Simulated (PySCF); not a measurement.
Species: C₅H₈Si.
Atom-mapped SMILES: `[CH3:1][SiH:2]1[CH:3]=[CH:4][CH:5]=[CH:6]1` (hydrogens: H7, H8, H9 on C1; H10 on Si2; H11 on C3; H12 on C4; H13 on C5; H14 on C6)

The same species was optimised twice, with GFN2-xTB and with PBE0-D3(BJ)/def2-SVP (PySCF), and the same property calculations (PySCF, gas phase) were run on both structures.

```
   coordinate  GFN2-xTB  PBE0-D3(BJ)/def2-SVP  change
    C4–C5 (Å)     1.456                 1.481  +0.025
   C1–Si2 (Å)     1.899                 1.878  -0.021
    C3=C4 (Å)     1.338                 1.350  +0.012
    C5=C6 (Å)     1.338                 1.350  +0.012
   Si2–C6 (Å)     1.889                 1.878  -0.011
   Si2–C3 (Å)     1.889                 1.877  -0.012
C3–Si2–C6 (°)      88.8                  92.2    +3.4
Si2–C3–C4 (°)     109.2                 106.9    -2.3
Si2–C6–C5 (°)     109.2                 107.0    -2.2
 C3–C4–C5 (°)     116.4                 117.0    +0.6
 C4–C5–C6 (°)     116.4                 116.9    +0.5
C1–Si2–C6 (°)     114.3                 114.8    +0.5
C1–Si2–C3 (°)     114.9                 115.0    +0.1
```

Rotational constants: A = 5482, B = 2411, C = 1949 MHz (GFN2-xTB) against A = 5370, B = 2467, C = 1953 MHz (PBE0-D3(BJ)/def2-SVP). Point groups within 0.08 Å: Cs and Cs.

On the GFN2-xTB structure: lowest singlet, TDDFT (eV) 4.41 [CAM-B3LYP/def2-SVPD]; lowest triplet, Tamm–Dancoff (eV) 2.64 [CAM-B3LYP/def2-SVPD]; isotropic polarisability (au) 80.6 [CAM-B3LYP/def2-SVPD]; HOMO (eV) -7.84 [CAM-B3LYP/def2-SVPD]; LUMO (eV) -0.29 [CAM-B3LYP/def2-SVPD]; dipole (D) 0.50 [CAM-B3LYP/def2-SVPD].

Question: What do these properties become on the PBE0-D3(BJ)/def2-SVP structure?

Answer: 
| property | level | on GFN2-xTB | on PBE0-D3(BJ)/def2-SVP | change |
| --- | --- | --- | --- | --- |
| lowest singlet, TDDFT (eV) | CAM-B3LYP/def2-SVPD | 4.41 | 4.47 | +0.06 |
| lowest triplet, Tamm–Dancoff (eV) | CAM-B3LYP/def2-SVPD | 2.64 | 2.68 | +0.04 |
| isotropic polarisability (au) | CAM-B3LYP/def2-SVPD | 80.6 | 81.7 | +1.1 |
| HOMO (eV) | CAM-B3LYP/def2-SVPD | -7.84 | -7.93 | -0.09 |
| LUMO (eV) | CAM-B3LYP/def2-SVPD | -0.29 | -0.35 | -0.06 |
| dipole (D) | CAM-B3LYP/def2-SVPD | 0.50 | 0.56 | +0.06 |
| energy, GFN2-xTB geometry as zero (kcal/mol) | CAM-B3LYP/def2-SVPD | 0.0 | -1.7 | -1.7 |

The heavy atoms differ by 0.029 Å rms after alignment. Among bonds between heavy atoms C4–C5 changes most (+0.025 Å). Changes are differences of the printed values. Neither structure is proved a minimum here.

Wall times with 14 atoms in the input: PBE0-D3(BJ)/def2-SVP geometry optimisation, 52 s; TDDFT CAM-B3LYP/def2-SVPD (2 runs), 45 to 81 s each. They ran on one thread of Arm Neoverse V1 (where recorded). Each time covers all that its run computed. Some hosts were shared, so the times are rough.
